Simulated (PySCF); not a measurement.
Br$_{3}$In (SMILES [Br][In]([Br])[Br]), singlet, at a GFN2-xTB geometry (such geometries of metal compounds can be far from the true shape) (all electrons, no relativity).

Input for PySCF:
```python
from pyscf import gto, scf, dft

mol = gto.Mole()
mol.atom = '''
    In   -0.00000000   -0.00000000   -0.00000000
    Br   -1.98881671   -1.48844692   -0.19430253
    Br    0.00646487    2.22371074   -1.12413895
    Br    1.98235183   -0.73526381    1.31844148
'''
mol.basis = 'sto-3g'
mol.verbose = 4
mol.build()

mf = dft.RKS(mol)
mf.xc = 'wb97x_v'
mf.kernel()
```

Problem. What does this run give for the dipole moment, number of basis functions, nuclear repulsion energy, total energy, Mulliken (on the basis functions themselves) charges in atom order, HOMO-LUMO gap?

Solution. 
The dipole moment comes out as 0.00 D and the number of basis functions is 81. The nuclear repulsion energy comes out as 1543.2794 Eh and the total energy comes out as -13322.3129 Eh. The Mulliken (on the basis functions themselves) charges in atom order is In1 0.67, Br2 -0.22, Br3 -0.22, Br4 -0.22. The HOMO-LUMO gap comes out as 10.73 eV.
